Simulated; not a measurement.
A set of 12 reactions (ligand exchange), with CCSD(T)/CBS values in kJ/mol:

```
                                                                                      reaction     ΔE
`FB(F)N([SiH3])[SiH3]` + `[CH3][Sc]([NH2])[OH]` → `[CH3][Sc]([NH2])[O][SiH3]` + `FB(F)N[SiH3]`  -69.0
                          `[NH2][In]([OH])[O][SiH3]` + CH₃OH → `C[O][In]([OH])[O][SiH3]` + NH₃   -5.8
                         `[NH2][Sc]([NH2])[O][SiH3]` + H–F → `[NH2][Sc]([NH2])[F]` + `O[SiH3]`  -19.3
                                      `[NH2][Ga]([OH])[Br]` + H₂S → `[OH][Ga]([SH])[Br]` + NH₃  -49.1
                                 `FB(F)N([SiH3])[SiH3]` + `C=N` → `C=NB(F)F` + `[SiH3]N[SiH3]`   42.3
                                `C=C(O)[SiH2]P` + `[OH][SbH2]` → `P[O][SbH2]` + `C=C(O)[SiH3]`   41.1
       `Cl[Si](Cl)(Cl)[GeH2][Si](Cl)(Cl)Cl` + H₂S → `S[Si](Cl)(Cl)Cl` + `Cl[Si](Cl)(Cl)[GeH3]`  -32.9
                                                    `C[SiH2]CS` + `C=N` → `C=N[SiH2]C` + CH₃SH  -39.5
                                                        `C[SiH2]CS` + PH₃ → `C[SiH2]P` + CH₃SH  -21.3
                    `O[Si](F)([SiH3])[SiH3]` + `NC(=O)S` → `O=C(S)N[SiH3]` + `O[SiH](F)[SiH3]`  -62.6
                                           `C[SiH2][SiH](O)O` + NH₃ → `N[SiH](O)O` + `C[SiH3]`  -85.5
                                          `C[SiH2][SiH](O)O` + HCl → `C[SiH2][SiH](O)Cl` + H₂O   -9.2
```

Calculated with an electronic-structure code (gas phase, PBE0-D4/def2-TZVP geometries, no zero-point term in ΔE). CCSD(T)/CBS is the MP2 limit (def2-TZVPP, def2-QZVPP) plus CCSD(T) − MP2 in def2-TZVPP, frozen cores. This one scheme is used for every species. Functionals use def2-TZVPP. B3LYP here is the variant with VWN-RPA as its local correlation; programs differ in this. def2 core potentials past Kr. For Br, Ga, Ge, In, Sb, Sc outer-core shells are correlated without core-valence functions, which leaves a few kJ/mol of doubt a bond. Scalar relativity is left out up to krypton. Each species was taken in one conformer, which may not be the lowest.

Q: Give the mean, mean absolute and largest difference (level minus CCSD(T)/CBS, kJ/mol) for: PBE-D4, r2SCAN-D4, PBE0-D4, B3LYP-D4, ωB97X-V, ωB97M-V, PBE0, B3LYP, HF/def2-TZVPP, SCS-MP2/def2-TZVPP, CCSD(T)/def2-TZVPP, HF/def2-QZVPP, SCS-MP2/def2-QZVPP, MP2/CBS(def2). (An estimate is asked.)

A: The calculation gave: 
| level | mean | mean absolute | largest |
| --- | --- | --- | --- |
| PBE-D4 | 2.0 | 10.4 | 27.2 |
| r2SCAN-D4 | -1.9 | 5.7 | -18.1 |
| PBE0-D4 | 1.2 | 7.7 | 19.6 |
| B3LYP-D4 | -1.9 | 5.2 | -13.9 |
| ωB97X-V | -1.4 | 3.5 | -18.2 |
| ωB97M-V | -1.8 | 3.6 | -16.2 |
| PBE0 | -0.9 | 8.1 | 19.0 |
| B3LYP | -5.3 | 7.9 | -20.8 |
| HF/def2-TZVPP | -10.1 | 12.1 | -21.0 |
| SCS-MP2/def2-TZVPP | -2.8 | 4.6 | -11.5 |
| CCSD(T)/def2-TZVPP | 0.5 | 1.7 | 6.2 |
| HF/def2-QZVPP | -10.8 | 13.0 | -22.9 |
| SCS-MP2/def2-QZVPP | -3.4 | 4.4 | -11.1 |
| MP2/CBS(def2) | -1.8 | 2.8 | -8.1 |

The largest T1 diagnostic in the set is 0.016, for `C[O][In]([OH])[O][SiH3]` (customary mark 0.02).

CCSD(T)/CBS is a level of theory with its own doubt, and the functionals carry their triple-zeta basis error, so these figures describe this set and don't rank the functionals.

Wall times of runs on species here (2 to 13 atoms): PBE-D4/def2-TZVPP single point (40 runs), 0.2 to 9 s each on 2 to 4 threads, plus one NVIDIA H100 GPU for 2 of the runs; r2SCAN-D4/def2-TZVPP single point (40 runs), 0.45 to 18 s each on 2 to 4 threads, plus one NVIDIA H100 GPU for 2 of the runs; wB97X-V/def2-TZVPP single point (40 runs), 0.4 to 27 s each on 2 to 4 threads, plus one NVIDIA H100 GPU for 2 of the runs; CCSD(T)/def2-QZVPP single point (11 runs), 0.75 to 87 s each on 2 to 4 threads, plus one NVIDIA H100 GPU for 2 of the runs; PBE0-D4/def2-TZVP relaxation (40 runs), 0.6 s to 7.6 min each on 2 to 4 threads, plus one NVIDIA H100 GPU for 3 of the runs; PBE0-D4/def2-TZVP vibrational analysis (37 runs), 0.8 s to 5 min each on 2 to 4 threads, plus one NVIDIA H100 GPU for 2 of the runs. They ran on various AMD EPYC, Arm Neoverse and Intel Xeon processors (where recorded). Some hosts and some GPUs were shared, so the times are rough. The program was a development build.
